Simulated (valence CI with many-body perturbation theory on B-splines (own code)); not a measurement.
# Rg79+: electric-dipole lines

Level of theory: valence CI with perturbative core correlation (CI+MBPT): four valence electrons over a frozen Dirac-Fock core [Ar] 3d10, a basis of 11 s, 11 p, 10 d, 8 f, 5 g, 2 h functions for each j, with the one-electron correlation potential Σ1 (screened to all orders), the two-electron term Σ2, the three-electron term Σ3, Breit, model QED; selected single and double excitations, second order for the rest, scaled by the run's own slope (own B-spline code, finite nucleus).

No measured spectrum was set against this ion. As an estimate, large intervals hold to a few tenths of a per cent, small ones and those within an open d or f shell to about a per cent. Among the levels kept, up to 620 cm⁻¹ of a level comes from second order outside the variational space, and about a tenth of that is noise between levels of different J, which matters for small intervals. The start configuration was taken from a lighter ion of the sequence.

Lines 51 to 100 of 557 in falling wavelength, among levels below 2997.0 eV, chosen from the strongest by gf and those to the six lowest levels. Wavelengths and rates use the calculated energies. Electric multipoles are in the length gauge with retardation, E1 and E2 with the static RPA response of the core. Weak lines are less certain than strong ones. Lines between different terms over intervals too small for the method are left out, as are lines whose strength nearly cancels. Where a level lies close to another of its J and parity, the split of strength between their lines is uncertain. The highest levels of a list are the least certain.

Levels are named by their leading jj configuration (3d3/2^4 stands for four electrons in 3d with j = 3/2), which in mixed levels can hold well under half, so a name can repeat and another be missing. Letters in brackets count levels of one name in rising energy.

| λ vac (Å) | Upper | Lower | A (s⁻¹) | log gf | Branch % |
| --- | --- | --- | --- | --- | --- |
| 57.10 | (4s 4p1/2^2 4d5/2) J=2 | (4s^2 4p1/2 4d5/2) J=3 | 1.06e+11 | -0.59 | 4.9 |
| 57.00 | (4s 4p1/2^2 4d3/2) J=2 | (4s^2 4p1/2 4d3/2) J=2 | 7.13e+10 | -0.76 | 34.6 |
| 56.87 | (4s 4p1/2 4p3/2 4f7/2) J=4 [c] | (4s^2 4p3/2 4f7/2) J=4 | 3.61e+10 | -0.80 | 0.2 |
| 56.81 | (4s 4p1/2 4p3/2 4d5/2) J=3 [d] | (4s^2 4p3/2 4d5/2) J=3 | 6.19e+10 | -0.68 | 0.3 |
| 56.66 | (4s 4p1/2 4p3/2 4f7/2) J=3 [c] | (4s^2 4p3/2 4f7/2) J=4 | 7.84e+10 | -0.58 | 0.4 |
| 56.62 | (4s 4p1/2 4d3/2 4d5/2) J=3 [c] | (4s^2 4d3/2 4d5/2) J=4 | 5.19e+10 | -0.76 | 0.1 |
| 56.59 | (4p1/2^2 4d3/2^2) J=2 | (4s 4p1/2 4d3/2^2) J=3 | 1.29e+11 | -0.51 | 23.9 |
| 56.58 | (4p1/2^2 4d3/2 4d5/2) J=3 | (4s 4p1/2 4d3/2 4d5/2) J=4 [b] | 5.29e+10 | -0.75 | 1.5 |
| 56.41 | (4s 4p1/2 4p3/2 4f7/2) J=4 [c] | (4s^2 4p3/2 4f7/2) J=3 | 3.18e+10 | -0.86 | 0.2 |
| 56.36 | (4s 4p1/2 4p3/2 4d5/2) J=4 [b] | (4s^2 4p3/2 4d5/2) J=4 | 3.93e+10 | -0.77 | 0.7 |
| 56.30 | (4p1/2^2 4d3/2 4d5/2) J=4 | (4s 4p1/2 4d3/2 4d5/2) J=4 [b] | 3.26e+10 | -0.86 | 0.9 |
| 56.19 | (4s 4p1/2 4p3/2 4f7/2) J=5 [c] | (4s^2 4p3/2 4f7/2) J=5 | 6.32e+10 | -0.48 | 0.3 |
| 56.07 | (4s 4p1/2 4p3/2 4d5/2) J=2 [d] | (4s^2 4p3/2 4d5/2) J=3 | 8.11e+10 | -0.72 | 0.3 |
| 55.89 | (4s 4p1/2 4p3/2 4f5/2) J=2 [d] | (4s^2 4p3/2 4f5/2) J=3 | 5.66e+10 | -0.88 | 0.2 |
| 55.75 | (4s 4p1/2 4p3/2 4f5/2) J=3 [d] | (4s^2 4p3/2 4f5/2) J=4 | 6.56e+10 | -0.67 | 0.2 |
| 55.65 | (4s 4p1/2 4p3/2 4f7/2) J=4 [d] | (4s^2 4p3/2 4f7/2) J=5 | 6.77e+10 | -0.55 | 0.2 |
| 55.50 | (4p1/2^2 4p3/2 4d5/2) J=2 | (4s 4p1/2 4p3/2 4d5/2) J=3 [b] | 8.88e+10 | -0.69 | 0.6 |
| 55.44 | (4p1/2^2 4p3/2 4d5/2) J=3 | (4s 4p1/2 4p3/2 4d5/2) J=4 [c] | 7.73e+10 | -0.60 | 0.5 |
| 55.13 | (4s 4p1/2^2 4p3/2) J=1 | (4s^2 4p1/2 4p3/2) J=2 | 1.29e+11 | -0.75 | 0.8 |
| 54.88 | (4s 4p1/2 4p3/2^2) J=2 [b] | (4s^2 4p3/2^2) J=2 | 7.70e+10 | -0.76 | 0.3 |
| 54.71 | (4p1/2^2 4d3/2 4d5/2) J=4 | (4s 4p1/2 4d3/2 4d5/2) J=5 | 1.40e+11 | -0.25 | 3.7 |
| 54.59 | (4s 4p1/2 4p3/2 4d5/2) J=3 [c] | (4s^2 4p3/2 4d5/2) J=4 | 8.13e+10 | -0.59 | 0.3 |
| 53.76 | (4s 4p1/2 4p3/2 4d5/2) J=4 [c] | (4s^2 4p3/2 4d5/2) J=4 | 3.25e+10 | -0.90 | 0.2 |
| 53.75 | (4p1/2^2 4p3/2^2) J=2 | (4s 4p1/2 4p3/2^2) J=3 | 1.47e+11 | -0.50 | 0.6 |
| 53.60 | (4s 4p1/2 4p3/2 4d3/2) J=2 [d] | (4s^2 4p3/2 4d3/2) J=3 | 8.95e+10 | -0.71 | 0.1 |
| 53.51 | (4s 4p1/2^2 4p3/2) J=1 | (4s^2 4p1/2 4p3/2) J=1 | 3.93e+10 | -1.30 | 0.2 |
| 53.45 | (4p1/2^2 4p3/2 4d5/2) J=4 | (4s 4p1/2 4p3/2 4d5/2) J=5 | 1.47e+11 | -0.25 | 1.1 |
| 52.92 | (4p1/2^2 4p3/2 4d5/2) J=3 | (4s 4p1/2 4p3/2 4d5/2) J=4 [b] | 5.98e+10 | -0.76 | 0.4 |
| 52.87 | (4p1/2^2 4p3/2 4d3/2) J=3 | (4s 4p1/2 4p3/2 4d3/2) J=4 | 1.69e+11 | -0.30 | 0.9 |
| 52.46 | (4p1/2^2 4d3/2^2) J=2 | (4s 4p1/2 4d3/2^2) J=2 [a] | 6.00e+10 | -0.91 | 11.1 |
| 52.27 | (4p1/2^2 4d3/2 4d5/2) J=3 | (4s 4p1/2 4d3/2 4d5/2) J=4 [a] | 7.75e+10 | -0.65 | 2.2 |
| 52.22 | (4p1/2^2 4p3/2 4d3/2) J=2 | (4s 4p1/2 4p3/2 4d3/2) J=3 [a] | 1.14e+11 | -0.63 | 1.1 |
| 49.51 | (4p1/2^2 4p3/2 4d5/2) J=4 | (4s 4p1/2 4p3/2 4d5/2) J=4 [a] | 5.83e+10 | -0.71 | 0.5 |
| 46.09 | (4s 4p1/2^2 4d3/2) J=1 | (4s 4p1/2^2 4p3/2) J=1 | 7.25e+10 | -1.16 | 36.9 |
| 44.83 | (4s 4p1/2^2 4d3/2) J=2 | (4s 4p1/2^2 4p3/2) J=1 | 1.58e+10 | -1.62 | 7.7 |
| 43.66 | (4s^2 4p1/2 4d3/2) J=2 | (4s^2 4p1/2 4p3/2) J=2 | 6.63e+10 | -1.02 | 94.0 |
| 43.51 | (4s 4p1/2 4d3/2 4d5/2) J=4 [b] | (4s 4p1/2 4p3/2 4d5/2) J=4 [b] | 6.37e+10 | -0.79 | 1.4 |
| 42.64 | (4s^2 4p1/2 4d3/2) J=2 | (4s^2 4p1/2 4p3/2) J=1 | 4.24e+09 | -2.24 | 6.0 |
| 42.31 | (4s 4p1/2^2 4d3/2) J=1 | (4s 4p1/2^2 4p3/2) J=2 | 2.12e+10 | -1.77 | 10.8 |
| 41.96 | (4p1/2^2 4d3/2 4d5/2) J=4 | (4p1/2^2 4p3/2 4d5/2) J=4 | 1.13e+11 | -0.57 | 3.0 |
| 41.24 | (4s 4p1/2^2 4d3/2) J=2 | (4s 4p1/2^2 4p3/2) J=2 | 7.65e+10 | -1.01 | 37.1 |
| 41.22 | (4s 4p1/2 4d3/2 4d5/2) J=5 | (4s 4p1/2 4p3/2 4d5/2) J=5 | 8.59e+10 | -0.62 | 22.2 |
| 38.06 | (4s^2 4p1/2 4d3/2) J=1 | (4s^2 4p1/2 4p3/2) J=1 | 4.88e+10 | -1.50 | 0.1 |
| 36.14 | (4s^2 4d3/2 4f7/2) J=5 | (4s^2 4p3/2 4f5/2) J=4 | 1.08e+11 | -0.63 | 0.3 |
| 35.59 | (4s 4p1/2 4p3/2 4f7/2) J=5 [b] | (4s 4p1/2 4p3/2 4d5/2) J=4 [c] | 7.43e+10 | -0.81 | 7.1 |
| 35.57 | (4s 4p1/2 4p3/2 4f7/2) J=3 [c] | (4s 4p1/2 4p3/2 4d5/2) J=2 [d] | 3.20e+11 | -0.37 | 1.5 |
| 35.52 | (4s^2 4p3/2 4f7/2) J=3 | (4s^2 4p3/2 4d5/2) J=3 | 1.24e+11 | -0.79 | 13.2 |
| 35.36 | (4s 4p1/2 4p3/2 4f7/2) J=4 [c] | (4s 4p1/2 4p3/2 4d5/2) J=3 [d] | 2.34e+11 | -0.40 | 1.3 |
| 35.34 | (4s^2 4p3/2 4f7/2) J=4 | (4s^2 4p3/2 4d5/2) J=3 | 3.80e+11 | -0.19 | 25.8 |
| 35.20 | (4s 4p1/2 4p3/2 4f7/2) J=1 | (4s 4p1/2 4p3/2 4d5/2) J=0 | 3.02e+11 | -0.77 | 23.7 |

Time and hardware: the calculation behind this took 2.2 min on one thread of AMD EPYC 7R43 (Zen 3). The host was shared, so the time is rough.
